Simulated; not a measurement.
**Nudged elastic band run: H₅OSSi₂, charge +1**

The input (input.yaml):

```yaml
crystal:
  periodic: [false, false, false]
  atoms:
    - { symbol: O, position_ang: [0.639338, 0.882485, -0.703297] }
    - { symbol: Si, position_ang: [-2.054029, -0.935058, -0.363678] }
    - { symbol: Si, position_ang: [0.384576, -0.952391, -0.343515] }
    - { symbol: S, position_ang: [-2.034037, 0.394764, 1.335139] }
    - { symbol: H, position_ang: [1.470698, 1.269961, -1.030124] }
    - { symbol: H, position_ang: [0.077647, 1.560924, -0.28444] }
    - { symbol: H, position_ang: [1.21685, -1.441069, -1.468548] }
    - { symbol: H, position_ang: [1.100883, -1.090488, 0.955165] }
    - { symbol: H, position_ang: [-0.801916, 0.310874, 1.903298] }
total_charge: 1
basis:
  gaussian: { orbitals: def2-SVP }
hamiltonian:
  xc: r2scanh
  dispersion: d4
neb:
  order_check: false
  images: 5
  f_tol: 0.05
  max_iterations: 60
  final_atoms:
    - { symbol: O, position_ang: [0.82785141, 0.68541912, -0.3794625] }
    - { symbol: Si, position_ang: [-0.97904815, 0.31249663, -0.22886103] }
    - { symbol: Si, position_ang: [0.78164309, -1.11411013, -0.40927575] }
    - { symbol: S, position_ang: [-1.9070259, 0.9655782, 1.51446432] }
    - { symbol: H, position_ang: [1.45714098, 1.42083583, -0.49001645] }
    - { symbol: H, position_ang: [-1.61761928, 0.89666435, -1.42258291] }
    - { symbol: H, position_ang: [1.24791477, -1.62210063, -1.71521534] }
    - { symbol: H, position_ang: [1.46054478, -1.65020151, 0.78846934] }
    - { symbol: H, position_ang: [-1.2713917, 0.10542014, 2.34248032] }
  initial_path:
    images:
      - { positions_ang: [[0.639338, 0.882485, -0.703297], [-2.054029, -0.935058, -0.363678], [0.384576, -0.952391, -0.343515], [-2.034037, 0.394764, 1.335139], [1.470698, 1.269961, -1.030124], [0.077647, 1.560924, -0.28444], [1.21685, -1.441069, -1.468548], [1.100883, -1.090488, 0.955165], [-0.801916, 0.310874, 1.903298]] }
      - { positions_ang: [[0.68193528, 1.06151951, -0.60015124], [-1.72435237, -0.64392382, -0.40736554], [0.46161043, -1.15459226, -0.2364556], [-2.01318349, 0.5192623, 1.32419949], [1.32446009, 1.45361496, -1.09632396], [-0.2351736, 1.57127781, -0.49681585], [1.18721874, -1.60142324, -1.42862805], [1.24748665, -1.4950277, 0.92558611], [-0.92999173, 0.28929443, 2.01595464]] }
      - { positions_ang: [[0.72453255, 1.24055403, -0.49700548], [-1.39467573, -0.35278964, -0.45105308], [0.53864486, -1.35679351, -0.12939621], [-1.99232998, 0.64376061, 1.31325998], [1.17822218, 1.63726892, -1.16252392], [-0.54799419, 1.58163161, -0.7091917], [1.15758748, -1.76177747, -1.3887081], [1.3940903, -1.89956741, 0.89600723], [-1.05806746, 0.26771485, 2.12861127]] }
      - { positions_ang: [[0.76712983, 1.41958854, -0.39385972], [-1.0649991, -0.06165545, -0.49474062], [0.61567929, -1.55899477, -0.02233681], [-1.97147648, 0.76825891, 1.30232047], [1.03198427, 1.82092288, -1.22872387], [-0.86081479, 1.59198542, -0.92156754], [1.12795622, -1.92213171, -1.34878815], [1.54069395, -2.30410711, 0.86642834], [-1.18614319, 0.24613528, 2.24126791]] }
      - { positions_ang: [[0.78737036, 1.1748654, -0.38906065], [-1.03634878, 0.06306191, -0.40611409], [0.67100056, -1.41069989, -0.15131646], [-1.94999295, 0.83403201, 1.37303508], [1.17370317, 1.68756053, -0.98248806], [-1.11308295, 1.36021173, -1.08857267], [1.1679424, -1.82212135, -1.47093055], [1.51397756, -2.08613857, 0.84044201], [-1.21455936, 0.19923024, 2.27500538]] }
      - { positions_ang: [[0.80761088, 0.93014226, -0.38426157], [-1.00769846, 0.18777927, -0.31748756], [0.72632182, -1.26240501, -0.28029611], [-1.92850942, 0.8998051, 1.4437497], [1.31542208, 1.55419818, -0.73625226], [-1.36535112, 1.12843804, -1.25557779], [1.20792858, -1.72211099, -1.59307295], [1.48726117, -1.86817004, 0.81445568], [-1.24297553, 0.15232519, 2.30874285]] }
      - { positions_ang: [[0.82785141, 0.68541912, -0.3794625], [-0.97904815, 0.31249663, -0.22886103], [0.78164309, -1.11411013, -0.40927575], [-1.9070259, 0.9655782, 1.51446432], [1.45714098, 1.42083583, -0.49001645], [-1.61761928, 0.89666435, -1.42258291], [1.24791477, -1.62210063, -1.71521534], [1.46054478, -1.65020151, 0.78846934], [-1.2713917, 0.10542014, 2.34248032]] }
```

Run as:

```bash
$ dft run input.yaml --threads 2 --pin off --max-ram 3072MiB --backend cpu --events-out ev --progress --plain --runs-dir out
```

Output, in part (warnings, iteration lines):

```
NEB end point (image 0): max|allowed force component| = 1.557e-2 eV/Å (the criterion of neb.relax_end_points is 1.000e-2)
NEB end point (image 6): max|allowed force component| = 1.417e-2 eV/Å (the criterion of neb.relax_end_points is 1.000e-2)
NEB iter   1: max|band force component| = 6.843e0 eV/Å  barrier→ = 4.3725 eV  barrier← = 5.7309 eV  Δτ_max = 0.2000 Å  (193 SCF iters)
NEB iter   2: max|band force component| = 2.494e0 eV/Å  barrier→ = 3.4169 eV  barrier← = 4.7752 eV  Δτ_max = 0.2000 Å  (157 SCF iters)
NEB iter   3: max|band force component| = 4.218e0 eV/Å  barrier→ = 2.9521 eV  barrier← = 4.3105 eV  Δτ_max = 0.1009 Å  (149 SCF iters)
NEB iter   4: max|band force component| = 1.927e0 eV/Å  barrier→ = 2.6185 eV  barrier← = 3.9768 eV  Δτ_max = 0.1942 Å  (145 SCF iters)
NEB iter   5: max|band force component| = 1.734e0 eV/Å  barrier→ = 2.2119 eV  barrier← = 3.5703 eV  Δτ_max = 0.1968 Å  (144 SCF iters)
NEB iter   6: max|band force component| = 1.080e0 eV/Å  barrier→ = 1.8792 eV  barrier← = 3.2376 eV  Δτ_max = 0.1963 Å  (144 SCF iters)
NEB iter   7: max|band force component| = 8.980e-1 eV/Å  barrier→ = 1.5769 eV  barrier← = 2.9352 eV  Δτ_max = 0.1946 Å  (143 SCF iters)
NEB iter   8: max|band force component| = 8.800e-1 eV/Å  barrier→ = 1.3183 eV  barrier← = 2.6767 eV  Δτ_max = 0.2000 Å  (150 SCF iters)
NEB iter   9: max|band force component| = 2.090e0 eV/Å  barrier→ = 1.4061 eV  barrier← = 2.7645 eV  Δτ_max = 0.0994 Å  (150 SCF iters)
NEB iter  10: max|band force component| = 9.509e-1 eV/Å  barrier→ = 1.4730 eV  barrier← = 2.8314 eV  Δτ_max = 0.2000 Å  (145 SCF iters)
NEB iter  11: max|band force component| = 1.225e0 eV/Å  barrier→ = 1.7640 eV  barrier← = 3.1224 eV  Δτ_max = 0.0997 Å  (148 SCF iters)
NEB iter  12: max|band force component| = 7.442e-1 eV/Å  barrier→ = 1.6757 eV  barrier← = 3.0341 eV  Δτ_max = 0.1009 Å  (144 SCF iters)
NEB iter  13: max|band force component| = 8.651e-1 eV/Å  barrier→ = 1.4749 eV  barrier← = 2.8333 eV  Δτ_max = 0.1001 Å  (146 SCF iters)
NEB iter  14: max|band force component| = 8.808e-1 eV/Å  barrier→ = 1.2174 eV  barrier← = 2.5758 eV  Δτ_max = 0.1992 Å  (145 SCF iters)
NEB iter  15: max|band force component| = 7.700e-1 eV/Å  barrier→ = 1.3447 eV  barrier← = 2.7030 eV  Δτ_max = 0.1993 Å  (145 SCF iters)
NEB iter  16: max|band force component| = 6.741e-1 eV/Å  barrier→ = 1.1882 eV  barrier← = 2.5466 eV  Δτ_max = 0.1983 Å  (147 SCF iters)
NEB iter  17: max|band force component| = 1.616e0 eV/Å  barrier→ = 1.3064 eV  barrier← = 2.6648 eV  CI = image 4  Δτ_max = 0.1971 Å  (150 SCF iters)
NEB iter  18: max|band force component| = 1.745e0 eV/Å  barrier→ = 1.1874 eV  barrier← = 2.5458 eV  CI = image 4  Δτ_max = 0.1962 Å  (135 SCF iters)
NEB iter  19: max|band force component| = 1.851e0 eV/Å  barrier→ = 1.1379 eV  barrier← = 2.4962 eV  CI = image 4  Δτ_max = 0.1992 Å  (142 SCF iters)
NEB iter  20: max|band force component| = 1.783e0 eV/Å  barrier→ = 1.8961 eV  barrier← = 3.2545 eV  CI = image 4  Δτ_max = 0.2000 Å  (148 SCF iters)
NEB iter  21: max|band force component| = 1.535e0 eV/Å  barrier→ = 2.1433 eV  barrier← = 3.5017 eV  CI = image 4  Δτ_max = 0.2000 Å  (149 SCF iters)
NEB iter  22: max|band force component| = 1.081e0 eV/Å  barrier→ = 2.2910 eV  barrier← = 3.6494 eV  CI = image 4  Δτ_max = 0.2000 Å  (139 SCF iters)
NEB iter  23: max|band force component| = 7.934e-1 eV/Å  barrier→ = 2.3490 eV  barrier← = 3.7074 eV  CI = image 4  Δτ_max = 0.1825 Å  (136 SCF iters)
NEB iter  24: max|band force component| = 7.645e-1 eV/Å  barrier→ = 2.2510 eV  barrier← = 3.6094 eV  CI = image 4  Δτ_max = 0.2000 Å  (136 SCF iters)
NEB iter  25: max|band force component| = 4.972e-1 eV/Å  barrier→ = 2.1561 eV  barrier← = 3.5145 eV  CI = image 4  Δτ_max = 0.1896 Å  (138 SCF iters)
NEB iter  26: max|band force component| = 3.997e-1 eV/Å  barrier→ = 2.0963 eV  barrier← = 3.4547 eV  CI = image 4  Δτ_max = 0.1970 Å  (138 SCF iters)
NEB iter  27: max|band force component| = 3.684e-1 eV/Å  barrier→ = 2.0349 eV  barrier← = 3.3933 eV  CI = image 4  Δτ_max = 0.1963 Å  (143 SCF iters)
NEB iter  28: max|band force component| = 4.595e-1 eV/Å  barrier→ = 1.9539 eV  barrier← = 3.3123 eV  CI = image 4  Δτ_max = 0.1973 Å  (141 SCF iters)
NEB iter  29: max|band force component| = 6.541e-1 eV/Å  barrier→ = 1.8250 eV  barrier← = 3.1834 eV  CI = image 4  Δτ_max = 0.1991 Å  (145 SCF iters)
NEB iter  30: max|band force component| = 8.346e-1 eV/Å  barrier→ = 1.6650 eV  barrier← = 3.0234 eV  CI = image 4  Δτ_max = 0.1010 Å  (148 SCF iters)
NEB iter  31: max|band force component| = 9.796e-1 eV/Å  barrier→ = 1.5707 eV  barrier← = 2.9291 eV  CI = image 4  Δτ_max = 0.1000 Å  (142 SCF iters)
NEB iter  32: max|band force component| = 1.142e0 eV/Å  barrier→ = 1.4815 eV  barrier← = 2.8399 eV  CI = image 4  Δτ_max = 0.1987 Å  (141 SCF iters)
NEB iter  33: max|band force component| = 1.433e0 eV/Å  barrier→ = 1.2574 eV  barrier← = 2.6158 eV  CI = image 4  Δτ_max = 0.1980 Å  (147 SCF iters)
NEB iter  34: max|band force component| = 1.110e0 eV/Å  barrier→ = 1.1017 eV  barrier← = 2.4601 eV  CI = image 4  Δτ_max = 0.1987 Å  (145 SCF iters)
NEB iter  35: max|band force component| = 4.625e-1 eV/Å  barrier→ = 1.0821 eV  barrier← = 2.4405 eV  CI = image 4  Δτ_max = 0.1979 Å  (143 SCF iters)
NEB iter  36: max|band force component| = 4.946e-1 eV/Å  barrier→ = 1.0665 eV  barrier← = 2.4249 eV  CI = image 4  Δτ_max = 0.2000 Å  (141 SCF iters)
NEB iter  37: max|band force component| = 3.676e-1 eV/Å  barrier→ = 1.0604 eV  barrier← = 2.4188 eV  CI = image 4  Δτ_max = 0.1993 Å  (147 SCF iters)
NEB iter  38: max|band force component| = 5.940e-1 eV/Å  barrier→ = 1.0345 eV  barrier← = 2.3929 eV  CI = image 4  Δτ_max = 0.2000 Å  (141 SCF iters)
NEB iter  39: max|band force component| = 7.590e-1 eV/Å  barrier→ = 1.0093 eV  barrier← = 2.3677 eV  CI = image 4  Δτ_max = 0.1008 Å  (142 SCF iters)
NEB iter  40: max|band force component| = 5.667e-1 eV/Å  barrier→ = 1.0526 eV  barrier← = 2.4109 eV  CI = image 4  Δτ_max = 0.1003 Å  (147 SCF iters)
NEB iter  41: max|band force component| = 3.698e-1 eV/Å  barrier→ = 1.0326 eV  barrier← = 2.3910 eV  CI = image 4  Δτ_max = 0.1002 Å  (144 SCF iters)
NEB iter  42: max|band force component| = 4.794e-1 eV/Å  barrier→ = 1.0496 eV  barrier← = 2.4079 eV  CI = image 4  Δτ_max = 0.0501 Å  (139 SCF iters)
NEB iter  43: max|band force component| = 5.051e-1 eV/Å  barrier→ = 1.0413 eV  barrier← = 2.3997 eV  CI = image 4  Δτ_max = 0.1000 Å  (134 SCF iters)
NEB iter  44: max|band force component| = 5.867e-1 eV/Å  barrier→ = 1.0120 eV  barrier← = 2.3704 eV  CI = image 4  Δτ_max = 0.0998 Å  (144 SCF iters)
NEB iter  45: max|band force component| = 5.541e-1 eV/Å  barrier→ = 1.0438 eV  barrier← = 2.4022 eV  CI = image 4  Δτ_max = 0.0999 Å  (144 SCF iters)
NEB iter  46: max|band force component| = 5.524e-1 eV/Å  barrier→ = 0.9990 eV  barrier← = 2.3574 eV  CI = image 4  Δτ_max = 0.0998 Å  (141 SCF iters)
NEB iter  47: max|band force component| = 8.216e-1 eV/Å  barrier→ = 1.0038 eV  barrier← = 2.3622 eV  CI = image 4  Δτ_max = 0.0502 Å  (138 SCF iters)
NEB iter  48: max|band force component| = 9.443e-1 eV/Å  barrier→ = 1.0299 eV  barrier← = 2.3882 eV  CI = image 4  Δτ_max = 0.1006 Å  (127 SCF iters)
NEB iter  49: max|band force component| = 5.801e-1 eV/Å  barrier→ = 1.0610 eV  barrier← = 2.4194 eV  CI = image 4  Δτ_max = 0.1003 Å  (139 SCF iters)
NEB iter  50: max|band force component| = 4.492e-1 eV/Å  barrier→ = 1.0251 eV  barrier← = 2.3834 eV  CI = image 4  Δτ_max = 0.2000 Å  (138 SCF iters)
NEB iter  51: max|band force component| = 2.819e0 eV/Å  barrier→ = 0.9947 eV  barrier← = 2.3531 eV  CI = image 1  Δτ_max = 0.1994 Å  (142 SCF iters)
NEB iter  52: max|band force component| = 1.676e0 eV/Å  barrier→ = 1.3428 eV  barrier← = 2.7012 eV  CI = image 4  Δτ_max = 0.2000 Å  (141 SCF iters)
NEB iter  53: max|band force component| = 7.818e-1 eV/Å  barrier→ = 1.0863 eV  barrier← = 2.4447 eV  CI = image 4  Δτ_max = 0.2000 Å  (139 SCF iters)
NEB iter  54: max|band force component| = 4.742e0 eV/Å  barrier→ = 1.2411 eV  barrier← = 2.5995 eV  CI = image 1  Δτ_max = 0.1984 Å  (141 SCF iters)
NEB iter  55: max|band force component| = 1.689e0 eV/Å  barrier→ = 1.2812 eV  barrier← = 2.6396 eV  CI = image 4  Δτ_max = 0.2000 Å  (141 SCF iters)
NEB iter  56: max|band force component| = 5.077e0 eV/Å  barrier→ = 1.2897 eV  barrier← = 2.6481 eV  CI = image 1  Δτ_max = 0.1962 Å  (147 SCF iters)
NEB iter  57: max|band force component| = 1.538e0 eV/Å  barrier→ = 1.1220 eV  barrier← = 2.4804 eV  CI = image 4  Δτ_max = 0.2000 Å  (143 SCF iters)
NEB iter  58: max|band force component| = 5.825e0 eV/Å  barrier→ = 1.3513 eV  barrier← = 2.7097 eV  CI = image 1  Δτ_max = 0.2000 Å  (147 SCF iters)
NEB iter  59: max|band force component| = 3.314e0 eV/Å  barrier→ = 2.2183 eV  barrier← = 3.5767 eV  CI = image 4  Δτ_max = 0.2000 Å  (147 SCF iters)
NEB iter  60: max|band force component| = 6.101e0 eV/Å  barrier→ = 2.6725 eV  barrier← = 4.0309 eV  CI = image 5  Δτ_max = 0.1992 Å  (150 SCF iters)
Error: NEB band did not converge after 60 iterations: max|band force component| = 6.10e0 eV/Å (threshold 5.0e-2); raise `neb.max_iterations` in a new run, which can start from the last band evaluated (`neb.initial_path`, with `crystal.atoms` and `neb.final_atoms` set to its first and last images), …
```

It did not converge within its limit. The band didn't meet its force threshold, so its energies are provisional: the largest band force was still 6.10 eV/Å, and over the last iterations the top moved between 1.35 and 2.67 eV. Neighbouring images lie up to 4.5 Å apart, so the band is torn or far too coarse. The orbitals stay closed-shell, which can raise the energy where a bond breaks towards radicals; this wasn't checked here. Limits of this set-up: the dipole of an ion depends on the origin.

Final band (atoms are numbered from 1 in the order of the input):

```tsv
image	path coordinate (Å)	energy (eV)	O1–H6 (Å)	O1–Si2 (Å)	Si2–H6 (Å)
0	0.00	0.00	0.98	3.27	3.28
1	2.38	1.49	0.96	3.25	3.93
2	4.59	1.05	0.97	2.04	2.69
3	6.79	0.38	0.97	1.94	2.59
4	8.98	2.25	1.05	1.63	1.88
5	13.41	2.67	3.12	1.76	1.76
6	17.94	-1.36	2.67	1.85	1.47
```

The run took 6.3 min on 2 threads of AMD EPYC 9R45 96-Core Processor (Zen 5), on a shared host, peak memory 0.24 GiB.
